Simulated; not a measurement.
Program: an electronic-structure code. Geometries: PBE0-D4/def2-TZVP. ΔE: electronic, gas phase. CBS: MP2 limit from def2 TZ/QZ plus the TZ coupled-cluster correction, frozen cores. This one scheme is used for every species. DFT in def2-TZVPP. Scalar relativity is left out up to krypton.

Consider the formal exchange of groups at a Zn–C bond: `F[C@H]1C[C@@H]1[ZnH]` + `CC` → `C[CH2][ZnH]` + `FC1CC1`.

`F[C@H]1C[C@@H]1[ZnH]`:

Cartesian coordinates in Å:
```
F -0.742 2.145 0.106
C -0.337 0.943 -0.411
C 1.029 0.496 -0.078
C -0.188 -0.198 0.537
Zn -0.728 -2.008 0.139
H -0.743 0.808 -1.408
H 1.620 -0.008 -0.835
H 1.597 1.153 0.570
H -0.355 0.120 1.564
H -1.152 -3.452 -0.185
```

`CC`:

Cartesian coordinates in Å:
```
C -0.583 0.376 -0.308
C 0.583 -0.376 0.308
H -0.246 1.272 -0.835
H -1.122 -0.244 -1.029
H -1.300 0.693 0.453
H 0.246 -1.272 0.835
H 1.122 0.245 1.029
H 1.300 -0.693 -0.453
```

`C[CH2][ZnH]`:

```xyz
9

C    -1.119   -0.010    0.216
C     0.185    0.350   -0.496
Zn    1.804   -0.444    0.260
H    -1.305   -1.087    0.211
H    -1.986    0.465   -0.256
H    -1.114    0.307    1.263
H     0.319    1.437   -0.506
H     0.130    0.054   -1.551
H     3.085   -1.072    0.858
```

`FC1CC1`:

Z-matrix (Å, degrees):
```
C
C 1 1.482
C 1 1.482 2 61.3
F 1 1.365 2 117.6 3 -108.0
H 1 1.084 2 120.4 3 110.4
H 2 1.083 1 118.6 3 -109.0
H 2 1.083 1 116.4 3 106.8
H 3 1.083 1 116.4 2 -106.8
H 3 1.083 1 118.6 2 109.0
```

| level | ΔE (kJ/mol) | difference from CCSD(T)/CBS |
| --- | --- | --- |
| revPBE-D4 | 16.7 | -0.7 |
| CAM-B3LYP-D4 | 16.0 | -1.4 |
| B2PLYP | 17.4 | 0.0 |
| PBE-QIDH | 17.8 | 0.4 |
| r2SCAN | 17.5 | 0.1 |
| r2SCANh | 17.2 | -0.2 |
| BHLYP | 15.8 | -1.6 |
| RPA@PBE/def2-TZVPP | 18.4 | 1.0 |
| MP2/def2-TZVPP | 20.1 | 2.7 |
| CCSD(T)/def2-TZVPP | 18.5 | 1.1 |
| CCSD(T)/CBS | 17.4 | 0 |

Largest T1 diagnostic among the species: 0.013.

At CCSD(T), def2-SVP lies +5.9 kJ/mol from the extrapolated value and def2-TZVPP +1.1 kJ/mol. Leaving LDA and LC-ωPBE aside and taking each functional with its dispersion term where it has one, the values, not all of them listed here, spread over 1.8 kJ/mol, from ωB97M-V to PBE-QIDH.

CCSD(T)/CBS has its own doubt, a few kJ/mol, so smaller differences from it don't rank the levels.

Wall times of runs on species here (8 to 10 atoms): CCSD(T)/def2-SVP single point (2 runs), 0.5 to 1.7 s each on 2 threads; PBE-D4/def2-TZVPP single point (4 runs), 0.75 to 2.6 s each on 2 to 4 threads; PBE0-D4/def2-TZVPP single point (4 runs), 0.65 to 2.8 s each on 2 to 4 threads; B97M-V/def2-TZVPP single point (4 runs), 1.8 to 10 s each on 2 to 4 threads; PBE0-D4/def2-TZVP relaxation (4 runs), 2.7 to 27 s each on 2 to 4 threads; PBE0-D4/def2-TZVP vibrational analysis (4 runs), 20 s to 2.4 min each on 2 to 4 threads. They ran on Arm Neoverse V2 or Intel Xeon at 2.6 GHz (where recorded). Some hosts were shared, so the times are rough. The program was a development build.
